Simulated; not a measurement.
Reactions of `CBCC(O)=S`.

Program: an electronic-structure code. Geometries: PBE0-D4/def2-TZVP. ΔE: electronic, gas phase. CCSD(T)/CBS adds triple-zeta CCSD(T) − MP2 to the extrapolated MP2 energy (def2 sets, frozen cores). This one scheme is used for every species, atoms too. DFT in def2-TZVPP. B3LYP here is the variant with VWN-RPA as its local correlation; programs differ in this. Open shells (•) are unrestricted, without spin–orbit coupling. Spin–orbit coupling would lower the free atoms: a little for B, C, O, S. def2 core potentials past Kr. Bonds to Zr are less sure, by a few kJ/mol each and by 10 to 20 or more in all where they break to atoms, as the def2 sets lack core-valence functions. Each species was taken in one conformer, which may not be the lowest. Close contacts that the SMILES don't draw, and that count in the energies: O···B 1.68 Å in `BCO`.

```tsv
reaction	CCSD(T)/CBS(def2) (kJ/mol)
`CBCC(O)=S` + `O[SiH2]F` → `CBO[SiH2]F` + `CC(O)=S`	?
`CBCC(O)=S` → `C=COB(C)S`	-193
`CBCC(O)=S` + H₂ → `BCC(O)=S` + CH₄	-12
`CBCC(O)=S` + CH₃NH₂ → `CBNC` + `CC(O)=S`	?
`CBCC(O)=S` + PH₃ → `CBP` + `CC(O)=S`	?
`CBCC(O)=S` + `BCO` → `CBCO` + `BCC(O)=S`	6
`CBCC(O)=S` + `[CH3][Zr]([NH2])([OH])[OH]` → `C[O][Zr]([CH3])([NH2])[OH]` + `BCC(O)=S`	104
`CBCC(O)=S` + `NBN` → `CBNBN` + `CC(O)=S`	-141
`CBCC(O)=S` + `O[Si](O)(F)F` → `CO[Si](O)(F)F` + `BCC(O)=S`	112
`CBCC(O)=S` → B• + 3 C• + 7 H• + O• + S•	5081
```

(1) Fill in the missing values. (Best estimate.)

Largest T1 diagnostic: 0.017, for `CC(O)=S`.

## Answers

(1) The program gave: `CBCC(O)=S` + `O[SiH2]F` → `CBO[SiH2]F` + `CC(O)=S`: -152.0 kJ/mol; `CBCC(O)=S` + CH₃NH₂ → `CBNC` + `CC(O)=S`: -165.0 kJ/mol; `CBCC(O)=S` + PH₃ → `CBP` + `CC(O)=S`: -42.0 kJ/mol.

Wall times of runs on species here (2 to 15 atoms): PBE0-D4/def2-TZVPP single point (20 runs), 0.05 to 4.3 s each on 2 to 4 threads, plus one NVIDIA H100 GPU for 2 of the runs; PBE0-D4/def2-TZVP vibrational analysis (16 runs), 0.15 s to 4.1 min each on 2 to 4 threads, plus one NVIDIA H100 GPU for 2 of the runs. They ran on various AMD EPYC, Arm Neoverse and Intel Xeon processors (where recorded). Some hosts and some GPUs were shared, so the times are rough. The program was a development build.
